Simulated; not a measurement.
Computed with an electronic-structure code on PBE0-D4/def2-TZVP structures; ΔE is electronic, products minus reactants. CCSD(T)/CBS adds triple-zeta CCSD(T) − MP2 to the extrapolated MP2 energy (def2 sets, frozen cores). DFT in def2-TZVPP. B3LYP here is the variant with VWN-RPA as its local correlation; programs differ in this. One conformer a species, not always the lowest.

Consider the formal exchange of groups at the Al–B bond: `C[BH][AlH][AlH2]` + `CCOC=O` → `C[CH2][AlH][AlH2]` + `CBOC=O`.

| level | ΔE (kJ/mol) | difference from CCSD(T)/CBS |
| --- | --- | --- |
| PBE-D4 | -179.5 | 16.8 |
| r2SCAN-D4 | -188.6 | 7.7 |
| PBE0-D4 | -186.3 | 10.0 |
| B3LYP-D4 | -193.3 | 3.0 |
| ωB97X-V | -190.3 | 6.0 |
| ωB97M-V | -199.5 | -3.2 |
| B2PLYP | -198.2 | -1.9 |
| PBE | -179.3 | 17.0 |
| r2SCAN | -188.5 | 7.8 |
| PBE0 | -186.1 | 10.2 |
| B3LYP | -192.9 | 3.4 |
| HF/def2-TZVPP | -198.8 | -2.5 |
| MP2/def2-TZVPP | -207.2 | -10.9 |
| SCS-MP2/def2-TZVPP | -202.5 | -6.2 |
| CCSD/def2-TZVPP | -196.2 | 0.1 |
| CCSD(T)/def2-TZVPP | -195.0 | 1.3 |
| HF/def2-QZVPP | -199.6 | -3.3 |
| MP2/def2-QZVPP | -208.1 | -11.8 |
| SCS-MP2/def2-QZVPP | -203.6 | -7.3 |
| HF/CBS(def2) | -199.7 | -3.4 |
| MP2/CBS(def2) | -208.4 | -12.1 |
| CCSD/CBS(def2) | -197.5 | -1.2 |
| CCSD(T)/CBS | -196.3 | 0 |

Largest T1 diagnostic among the species: 0.015.

From PBE to PBE0 (25 % exact exchange), in def2-TZVPP and without D4, ΔE moves by −6.8 kJ/mol.

CCSD(T)/CBS has its own doubt, a few kJ/mol and more with outer-core shells, so smaller differences from it don't rank the levels.

Wall-clock times of runs on species here (10 to 12 atoms): PBE-D4/def2-TZVPP single point (4 runs), 1.6 to 5.5 s each on 2 to 4 threads; B3LYP-D4/def2-TZVPP single point (4 runs), 2.7 to 10 s each on 2 to 4 threads; MP2/def2-QZVPP single point (4 runs), 15 to 39 s each on 2 to 4 threads; PBE0-D4/def2-TZVP vibrational analysis (3 runs), 1.9 to 5.3 min each on 2 threads. They ran on various Arm Neoverse and Intel Xeon processors. The hosts were shared with other jobs. The program was a development build.
